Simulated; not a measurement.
## Competing steps

Reactants: CH₆ClNSi ([CH3][NH][SiH2][Cl]) (brackets give SMILES or just the links). Saddle points were found for several chosen steps; others may exist. Gas-phase electronic energies, without zero-point energy, by CCSD(T) at an estimated basis limit (MP2 extrapolated from triple and quadruple zeta, plus CCSD(T) − MP2 in triple zeta); the program, def2-TZVPP and QZVPP, frozen cores, on PBE0-D4/def2-TZVP structures. Extrapolation: Hartree–Fock as exp(−7.88 √X), correlation as X^−2.97. No counterpoise correction.

(1) Rank the steps by the energy of their saddle points, lowest first, and give each saddle's height above the lowest. (To be estimated.)
A. 1,1-elimination, to CH₅N ([CH3][NH2]) + SiHCl ([SiH][Cl]), still joined by a dative N–Si bond (breaks or loosens H–Si, N–Si; forms H–N)
B. 1,2-elimination, to CH₄ClNSi ([CH3][N][SiH][Cl]) + H₂ (breaks or loosens H–N, H–Si; forms H–H)
C. 1,2-elimination, to CH₅NSi ([CH3][N][SiH2]) + HCl (breaks or loosens Cl–Si, H–N; forms Cl–H)

(2) Does the lowest of these saddles lead to the lowest end structure (the products still in contact)? (Judge from chemistry; the calculation decides.)

T1 diagnostic: at most 0.016. The restricted Hartree–Fock reference is unstable towards an unrestricted one at one or more of these structures.

For scale, one of the runs: CCSD(T)/def2-TZVPP, 230 basis functions, launched by `dft run in.yaml --threads 4 --pin off --events-out ev --progress --plain --max-ram 9574MiB`. The run took 2.5 min on 4 CPU threads of an AMD EPYC (shared host), with 3.8 GiB of host memory at its peak.

## Answers

(1) Computed: C (0.0 kJ/mol), A (10.5 kJ/mol), B (52.7 kJ/mol). Heights count from the lowest.

The lowest of these saddles lies at 291.0 kJ/mol relative to the reactant.

(2) By the calculation: No: the step over a higher saddle ends lower. Relative to the reactant, the ends lie at 291.1 (CH₅NSi ([CH3][N][SiH2]) + HCl); 131.7 (CH₅N ([CH3][NH2]) + SiHCl ([SiH][Cl])); 238.7 (CH₄ClNSi ([CH3][N][SiH][Cl]) + H₂) kJ/mol.
